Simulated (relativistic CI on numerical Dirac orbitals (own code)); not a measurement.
# Electric-dipole lines of Rn49+

Computed by Dirac-Coulomb-Breit CI, KLI orbitals optimised for each configuration, QED by a radiative potential, unscaled Slater integrals (own radial code, finite nucleus).

CI space (outside the closed core [Ar] 3d10): 4s2.4p6.4d, 4s2.4p6.4f, 4s2.4p5.4d2, 4s2.4p5.4d.4f, 4s.4p6.4d2, 4s.4p6.4d.4f, 4s2.4p6.5s, 4s2.4p6.5p, 4p6.4d3, 4p5.4d4, 4p5.4d3.4f, 4s.4p6.4f2, 4s.4p5.4f3, 4p6.4f3. Double excitations out of closed p, d and f shells are left out; levels of such configurations are missing from the list, as are those of other unlisted configurations, and high levels can miss mixing partners.

| λ vac (Å) | Lower | Upper | A (s⁻¹) | E lower (10³ cm⁻¹) | E upper (10³ cm⁻¹) |
| --- | --- | --- | --- | --- | --- |
| 28.160 | 4s2.4p6.4d 2D_3/2 [1] | 4s2.4p5.4d2 2D°_3/2 [36] | 8.40e+12 | 0.0 | 3551.1 |
| 28.439 | 4s2.4p6.4d 2D_5/2 [2] | 4s2.4p5.4d2 2P°_3/2 [45] | 5.46e+12 | 345.1 | 3861.5 |
| 28.593 | 4s2.4p6.4d 2D_5/2 [2] | 4s2.4p5.4d2 2F°_7/2 [44] | 5.29e+12 | 345.1 | 3842.5 |
| 28.624 | 4s2.4p6.4d 2D_3/2 [1] | 4s2.4p5.4d2 2P°_1/2 [35] | 4.11e+12 | 0.0 | 3493.6 |
| 28.685 | 4s2.4p6.4d 2D_5/2 [2] | 4s2.4p5.4d2 2D°_5/2 [43] | 6.04e+12 | 345.1 | 3831.3 |
| 30.228 | 4s2.4p6.4d 2D_3/2 [1] | 4s2.4p5.4d2 4G°_5/2 [34] | 1.75e+12 | 0.0 | 3308.1 |
| 33.856 | 4s2.4p5.4d2 4F°_5/2 [5] | 4s.4p6.4d2 4F_5/2 [122] | 1.17e+12 | 1625.4 | 4579.1 |
| 33.888 | 4s2.4p5.4d2 4D°_3/2 [3] | 4s.4p6.4d2 4F_3/2 [118] | 1.59e+12 | 1588.8 | 4539.7 |
| 34.017 | 4s2.4p5.4d2 2G°_7/2 [6] | 4s.4p6.4d2 4F_5/2 [122] | 2.02e+12 | 1639.4 | 4579.1 |
| 34.113 | 4s2.4p5.4d2 2H°_11/2 [13] | 4s.4p6.4d2 2G_9/2 [130] | 2.02e+12 | 1979.8 | 4911.3 |
| 34.113 | 4s2.4p5.4d2 4F°_7/2 [10] | 4s.4p6.4d2 4F_5/2 [128] | 1.79e+12 | 1941.8 | 4873.2 |
| 34.261 | 4s2.4p5.4d2 4G°_9/2 [9] | 4s.4p6.4d2 4F_7/2 [127] | 2.06e+12 | 1934.4 | 4853.1 |
| 34.433 | 4s2.4p5.4d2 4G°_11/2 [23] | 4s.4p6.4d2 4F_9/2 [135] | 1.99e+12 | 2278.7 | 5182.9 |
| 40.931 | 4s2.4p6.4d 2D_3/2 [1] | 4s2.4p6.4f 2F°_5/2 [29] | 2.63e+12 | 0.0 | 2443.1 |
| 41.946 | 4s2.4p5.4d2 4F°_5/2 [5] | 4s2.4p5.4d.4f 2G_7/2 [62] | 8.96e+11 | 1625.4 | 4009.4 |
| 42.086 | 4s2.4p5.4d2 2G°_7/2 [6] | 4s2.4p5.4d.4f 2G_9/2 [64] | 6.23e+11 | 1639.4 | 4015.5 |
| 42.556 | 4s2.4p5.4d2 4D°_3/2 [3] | 4s2.4p5.4d.4f 4F_5/2 [54] | 8.71e+11 | 1588.8 | 3938.7 |
| 42.573 | 4s2.4p5.4d2 2G°_7/2 [6] | 4s2.4p5.4d.4f 4G_9/2 [58] | 6.91e+11 | 1639.4 | 3988.3 |
| 42.845 | 4s2.4p5.4d2 2G°_9/2 [19] | 4s2.4p5.4d.4f 4G_11/2 [104] | 1.00e+12 | 2062.2 | 4396.2 |
| 42.900 | 4s2.4p5.4d2 2H°_11/2 [13] | 4s2.4p5.4d.4f 4H_13/2 [93] | 1.14e+12 | 1979.8 | 4310.8 |
| 42.997 | 4s2.4p5.4d2 4G°_9/2 [9] | 4s2.4p5.4d.4f 2H_11/2 [85] | 7.20e+11 | 1934.4 | 4260.1 |
| 44.435 | 4s2.4p6.4d 2D_3/2 [1] | 4s2.4p5.4d2 2P°_1/2 [22] | 1.79e+12 | 0.0 | 2250.5 |
| 44.634 | 4s2.4p6.4d 2D_5/2 [2] | 4s2.4p5.4d2 2D°_5/2 [33] | 1.99e+12 | 345.1 | 2585.6 |
| 45.002 | 4s2.4p6.4d 2D_5/2 [2] | 4s2.4p5.4d2 2P°_3/2 [32] | 1.50e+12 | 345.1 | 2567.3 |
| 45.369 | 4s2.4p6.4d 2D_5/2 [2] | 4s2.4p6.4f 2F°_7/2 [31] | 1.37e+12 | 345.1 | 2549.3 |
| 45.749 | 4s2.4p5.4d2 4F°_9/2 [26] | 4s2.4p5.4d.4f 2H_11/2 [114] | 1.04e+12 | 2329.2 | 4515.0 |
| 45.854 | 4s2.4p6.4d 2D_3/2 [1] | 4s2.4p5.4d2 2D°_3/2 [21] | 1.32e+12 | 0.0 | 2180.8 |
| 46.083 | 4s2.4p5.4d2 4G°_11/2 [23] | 4s2.4p5.4d.4f 2I_13/2 [109] | 1.12e+12 | 2278.7 | 4448.7 |
| 47.807 | 4s2.4p6.4f 2F°_5/2 [29] | 4s2.4p5.4d.4f 2G_7/2 [117] | 1.74e+12 | 2443.1 | 4534.9 |
| 48.325 | 4s2.4p6.4f 2F°_7/2 [31] | 4s2.4p5.4d.4f 2G_9/2 [123] | 1.70e+12 | 2549.3 | 4618.6 |

Terms are leading LS components. Brackets give the number of a level in order of energy, since labels repeat. The list gives strong lines, with weight on those to low levels, without lines whose two gauges differ by over a factor of 2.5, among the lowest 200 of 2140 levels, so that lines to higher ones, which can be the strongest, are missing. Levels whose partners in the same complex of configurations lie outside the list can be far off, and so can their lines. Rates are taken at the computed energies, electric ones in the length gauge.

At this charge energies of transitions that change n are usually good to better than 1 %, and those within a shell (Δn = 0) to a few per cent.

LS names give the leading component of a level, which can be under half, so a name can repeat, a term be missing and a line seem to break the LS rules.

Time and hardware: the calculation behind this took 2.6 s on one thread of Arm Neoverse N1. The host was shared, so the time is rough.
